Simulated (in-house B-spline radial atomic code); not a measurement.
Whole-atom quantities along the 62-electron series, configuration [Kr] 4d10 4f14 5s2. Breit and QED terms are first order and not part of the total energy; the density at the nucleus is averaged over the nuclear charge. Computed with a B-spline radial code for spherical atoms: Dirac-Hartree-Fock, average of the configuration, finite nuclei.

```csv
ion,Z,E/Z² (Eh),Σ<r²> (bohr²),n(0)/Z³ (bohr⁻³),Lamb diamagnetic shielding (ppm),repulsion over attraction,Breit energy (eV),self-energy (eV),vacuum polarisation (eV),Dirac less non-relativistic energy (Eh)
W12+,74,-2.9421,13.403,3.2269,9535.28,0.13828,457.66,381.11,-68.7,-867.6
Re13+,75,-2.9607,12.569,3.3584,9728.43,0.13688,479.54,401.38,-73.404,-922.03
Os14+,76,-2.9791,11.823,3.4879,9923.39,0.13547,502.18,422.54,-78.389,-979.18
Ir15+,77,-2.9974,11.152,3.6372,10120.4,0.13406,525.62,444.63,-83.701,-1039.27
Pt16+,78,-3.0157,10.542,3.786,10319.4,0.13264,549.87,467.71,-89.333,-1102.33
Au17+,79,-3.0339,9.9871,3.9468,10520.6,0.13122,574.94,491.8,-95.321,-1168.53
Hg18+,80,-3.052,9.4788,4.1111,10724.1,0.1298,600.86,516.97,-101.67,-1237.96
Tl19+,81,-3.0701,9.0117,4.2897,10930,0.12838,627.66,543.25,-108.43,-1310.8
Pb20+,82,-3.0881,8.5807,4.4735,11138.3,0.12696,655.35,570.7,-115.61,-1387.15
Bi21+,83,-3.106,8.182,4.6695,11349.3,0.12554,683.96,599.35,-123.23,-1467.19
Po22+,84,-3.124,7.8119,4.8677,11562.9,0.12413,713.51,629.26,-131.32,-1551.01
At23+,85,-3.1419,7.4676,5.1047,11779.5,0.12273,744.04,660.49,-139.97,-1638.95
Rn24+,86,-3.1598,7.1466,5.2761,11998.5,0.12133,775.52,693.05,-149,-1730.62
Fr25+,87,-3.1777,6.8465,5.5251,12221.1,0.11994,808.05,727.07,-158.75,-1826.97
Ra26+,88,-3.1955,6.5654,5.7777,12446.9,0.11856,841.63,762.61,-169.09,-1927.75
Ac27+,89,-3.2135,6.3017,6.0879,12676.4,0.11717,876.32,799.74,-180.2,-2033.48
Th28+,90,-3.2314,6.0539,6.3206,12908.6,0.11581,912.05,838.51,-191.77,-2143.53
Pa29+,91,-3.2494,5.8205,6.6904,13145.7,0.11444,949.01,879.06,-204.42,-2259.41
U30+,92,-3.2673,5.6005,6.9222,13385.2,0.11309,987.03,921.42,-217.44,-2379.6
Np31+,93,-3.2855,5.3927,7.3584,13630.6,0.11173,1026.4,965.8,-231.86,-2506.53
Pu32+,94,-3.3035,5.1963,7.6219,13878.3,0.11039,1066.86,1012.2,-246.62,-2637.92
Am33+,95,-3.3217,5.0104,8.0117,14131.5,0.10905,1108.69,1060.76,-262.68,-2776.02
Cm34+,96,-3.3401,4.8341,8.5167,14390.5,0.10771,1151.93,1111.57,-280.12,-2921.04
Bk35+,97,-3.3585,4.6668,8.9753,14653.6,0.10639,1196.47,1164.65,-298.47,-3072.1
```

Problem. With what power of Z does the column «Dirac less non-relativistic energy (Eh)» change over this range?

Solution. A fit of the logarithm of its size against log Z from Z = 74 to 97 has slope 4.67. An unscreened hydrogenic electron would give 4 at low Z; screening and relativity both raise the apparent power.

Cost: 48 timed runs behind this took 0.06 to 2.5 s of wall time each (median 0.36 s), on one thread (processor not recorded).
